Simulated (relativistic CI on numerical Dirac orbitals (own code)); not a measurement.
**What each ingredient does to the levels of Cf94+**

Base calculation: Dirac-Coulomb-Breit CI, separate exchange-only KLI orbitals for each configuration, QED by a radiative potential, unscaled Slater integrals.

CI space (outside the closed core 1s2): 2s2, 2s 2p, 2p2, 2p 3s, 2p 3p, 2s 3s, 2s 3p, 2s 3d, 2s 4s, 2s 4p, 2s 4d, 2s 4f, 3s2, 3s 3p, 3p2. Levels of other configurations are missing.

Variants: (1) P86 correlation estimate; (2) configuration mixing switched off. Shifts of the energy above 2s2 1S_0, in eV, for the lowest level and the first level of each name with at least 55 % of one term (blank where a level changes its place among those of its configuration and J or its character, or is not in the variant):

```tsv
Level	Base	Δ(1)	Δ(2)
2s2 1S_0	0.0	0.0	0.0
2s 2p 3P°_0	293.8	-0.3	-12.4
2s 2p 3P°_1	335.0	-0.3	-12.4
2p2 3P_0	800.1	-0.5	-22.6
2s 2p 3P°_2	5947.5	-0.3	-13.0
2s 2p 1P°_1	6082.8	-0.3	-12.8
2p2 3P_1	6382.8	-0.5	-12.8
2p2 1D_2	6397.4	-0.5	-12.5
2p2 3P_2	12065.6	-0.5	-12.8
2p2 1S_0	12167.0	-0.5	-14.5
2s 3s 3S_1	21835.3	+1.0	-12.3
2s 3s 1S_0	21894.7	+1.0	-8.8
2s 3p 3P°_1	21961.9	+1.1	-11.2
2s 3p 3P°_0	21966.2	+1.1	-13.3
```

At this charge energies of transitions that change n are usually good to better than 1 %, and those within a shell (Δn = 0) to a few per cent.

Ionisation energy from the two ground configurations alone: base 37929.1 eV. The NIST ASD value (theoretical) is 37900 eV.

LS names give the leading component of a level, which can be under half, so a name can repeat, a term be missing and a line seem to break the LS rules.

Run times: 3 timed runs behind this needed 0.37 to 0.39 s of wall time each, on one thread (processor not recorded).
